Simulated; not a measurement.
Results of a calculation; reference values are marked as such.
Species: the americium ion Am+. Configuration: [Rn] 5f7 7s1. Level of theory: Dirac Kohn-Sham, RPBE, spin-unpolarised, spherical densities, finite nucleus; open shells fill j = l - 1/2 first; Fermi nuclear charge, rms radius 5.9048 fm (a radial shooting solver on a logarithmic mesh with Libxc functionals).

Normalised radial functions P(r) = r R(r) (large component), r in bohr:

```
   r/bohr * 6p1/2, o 5f7/2 (the largest magnitude, 0.94, reaches the edge; | marks zero, & curves that meet)
0.0008551                             &
 0.001003                             &
 0.001178                             &
 0.001382                             &
 0.001609                             o*
 0.001888                             o*
 0.002216                             o*
   0.0026                             o*
 0.003051                             o*
  0.00358                             o*
 0.004202                             o*
 0.004931                             o *
 0.005786                             o *
  0.00679                             o *
 0.007968                             o  *
 0.009351                             o  *
  0.01089                             o   *
  0.01277                             o   *
  0.01499                             o   *
  0.01759                             o    *
  0.02065                             o    *
  0.02423                             o    *
  0.02843                             o    *
  0.03336                             o   *
  0.03915                             o  *
  0.04595                             |&
  0.05392                            *|o
  0.06327                         *   | o
  0.07425                       *     |  o
  0.08644                      *      |   o
   0.1014                      *      |    o
    0.119                        *    |      o
   0.1397                            *|        o
   0.1639                             |  *       o
   0.1924                             |       *    o
   0.2258                             |         *  o
   0.2649                             |        *  o
   0.3109                             |   *    o
   0.3648                          *  |    o
   0.4282                   *        o|
   0.5024               *    o        |
   0.5896              o *            |
   0.6864        o             *      |
   0.8055    o                        |  *
   0.9453   o                         |             *
    1.109    o                        |                      *
    1.302      o                      |                          *
    1.528         o                   |                          *
    1.793             o               |                      *
    2.104                o            |                *
    2.469                   o         |          *
    2.897                      o      |     *
      3.4                        o    |  *
     3.99                          o  |*
    4.645                           o |*
    5.451                            o*
    6.396                            o*
    7.506                             &
    8.809                             &
    10.34                             &
    12.13                             &
```

6p1/2: eigenvalue -37.011 eV, 4 radial nodes at r = 0.0495, 0.147, 0.341, 0.766 bohr, <r> = 1.56 bohr, 90 % of the charge inside 2.25 bohr. 5f7/2: eigenvalue -7.820 eV, 1 radial node at r = 0.413 bohr, <r> = 1.39 bohr, 90 % of the charge inside 2.30 bohr.

Cost: the calculation behind this took 0.16 s of wall time on one thread (processor not recorded).
